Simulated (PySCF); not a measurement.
Screening by computed properties: pick the candidate that meets the target.

Each SMILES stands for a single optimised conformer of the isolated species, non-relativistic unless stated; the electronic structure was computed with PySCF and density fitting.

Dipoles, sizes and rotational constants follow the conformer. The torsions of the flexible species, by atom-mapped SMILES:
- `[F:1][CH2:2]/[CH:3]=[C:4](/[Cl:5])[CH2:6][F:7]`: F1–C2–C3–C4 -172°, C3–C4–C6–F7 -14°
- `[CH3:1][S:2][SiH2:3][SiH2:4][NH2:5]`: C1–S2–Si3–Si4 -177°, S2–Si3–Si4–N5 -177°, H–N5–Si4–Si3 52°, H–N5–Si4–Si3 -170°
- `[CH3:1][C@@H:2]([CH2:3][F:4])[CH2:5][CH:6]([F:7])[F:8]`: C1–C2–C3–F4 -170°, C1–C2–C5–C6 163°, C2–C5–C6–F7 176°
- `[CH2:1]=[CH:2][C@@H:3]1[C@H:4]([CH3:5])[CH2:6][C@H:7]1[F:8]`: C1–C2–C3–C4 -118°
- `[H]/[N:1]=[CH:2]/[c:3]1[cH:4][cH:5][cH:6][s+:7][cH:8]1`: N1–C2–C3–C4 0°

The conformers of `N#C[C@@H]1CC[SiH2][SiH2]1` aren't listed.

(1) Wanted: lowest triplet excitation (Tamm–Dancoff) above 6 eV (TDA PBE0/def2-SVPD) and HOMO energy below -9 eV (PBE0/def2-SVPD), at GFN2-xTB geometries. Which candidate meets both?
A. `C#CC(=C)Cl`
B. `N#C[C@H]1[C@H]2C[C@@H]12`
C. `C#Cc1c[n+](C)cs1`
D. `FC(C[C@H](CF)C)F`
E. `FC/C=C(/Cl)CF`
F. `CS[SiH2][SiH2]N`
G. `C1[C@H]([SiH2][SiH2]C1)C#N`

(2) Wanted: dipole moment below 1.6 D (PBE0/def2-SVPD) and electronic spatial extent ⟨r²⟩ about the centre of nuclear charge below 1200 bohr² (PBE0/def2-SVPD), at GFN2-xTB geometries. Which candidate meets both?
A. `FC/C=C(/Cl)CF`
B. `C#CC(=C)Cl`
C. `N#C[C@H]1[C@H]2C[C@@H]12`
D. `CS[SiH2][SiH2]N`

(3) Wanted: smallest rotational constant above 1.7 GHz (GFN2-xTB) and lowest singlet excitation below 7.2 eV (TDDFT PBE0/def2-SVPD), at GFN2-xTB geometries. Which candidate meets both?
A. `Cl/C(CF)=C/CF`
B. `C#CC1=C[N+](C)=CS1`
C. `C[C@@H](CF)CC(F)F`
D. `C(C#C)(=C)Cl`
E. `N#C[C@H]1[C@H]2C[C@@H]12`
F. `C=C[C@@H]1[C@H](C)C[C@H]1F`

(4) Wanted: static isotropic polarisability above 90 au (PBE0/def2-SVPD) and HOMO–LUMO gap above 5.6 eV (PBE0/def2-SVPD), at GFN2-xTB geometries. Which candidate meets both?
A. `C#Cc1c[n+](C)cs1`
B. `N#C[C@@H]1CC[SiH2][SiH2]1`
C. `C#CC(=C)Cl`
D. `[H]/N=C/c1ccc[s+]c1`
E. `FC/C=C(/Cl)CF`
F. `N#C[C@H]1[C@H]2C[C@@H]12`

Answers

(1) D. Computed values:
| species | lowest triplet excitation (Tamm–Dancoff) | HOMO energy |
| --- | --- | --- |
| C#Cc1c[n+](C)cs1 | 3.07 eV | -11.75 eV |
| C#CC(=C)Cl | 3.31 eV | -7.43 eV |
| FC/C=C(/Cl)CF | 4.01 eV | -7.57 eV |
| CS[SiH2][SiH2]N | 4.58 eV | -6.63 eV |
| C1[C@H]([SiH2][SiH2]C1)C#N | 5.71 eV | -8.13 eV |
| N#C[C@H]1[C@H]2C[C@@H]12 | 6.24 eV | -8.31 eV |
| FC(C[C@H](CF)C)F | 8.67 eV | -9.29 eV |

(2) B. Computed values:
```csv
species,dipole moment,electronic spatial extent ⟨r²⟩ about the centre of nuclear charge
C#CC(=C)Cl,1.52 D,533 bohr²
FC/C=C(/Cl)CF,1.68 D,1135 bohr²
CS[SiH2][SiH2]N,1.88 D,1311 bohr²
N#C[C@H]1[C@H]2C[C@@H]12,4.69 D,496 bohr²
```

(3) D. Computed values:
```
                   species  smallest rotational constant  lowest singlet excitation
             Cl/C(CF)=C/CF                     0.897 GHz                    6.19 eV
        C#CC1=C[N+](C)=CS1                     0.960 GHz                    4.36 eV
         C[C@@H](CF)CC(F)F                     1.039 GHz                    8.82 eV
C=C[C@@H]1[C@H](C)C[C@H]1F                     1.155 GHz                    7.01 eV
              C(C#C)(=C)Cl                     2.163 GHz                    5.39 eV
  N#C[C@H]1[C@H]2C[C@@H]12                     2.666 GHz                    7.45 eV
```

(4) B. Computed values:
```csv
species,static isotropic polarisability,HOMO–LUMO gap
N#C[C@H]1[C@H]2C[C@@H]12,55.6 au,8.79 eV
C#CC(=C)Cl,62.4 au,6.04 eV
FC/C=C(/Cl)CF,65.4 au,6.97 eV
[H]/N=C/c1ccc[s+]c1,87.9 au,4.19 eV
C#Cc1c[n+](C)cs1,90.6 au,5.06 eV
N#C[C@@H]1CC[SiH2][SiH2]1,101.8 au,7.60 eV
```

Cost: 9 timed runs behind this (TDDFT PBE0/def2-SVPD; inputs of 8 to 19 atoms) took 7 to 76 s of wall time each (median 29 s), on one thread of various Arm Neoverse and Intel Xeon processors. The hosts were shared, so the times are rough.
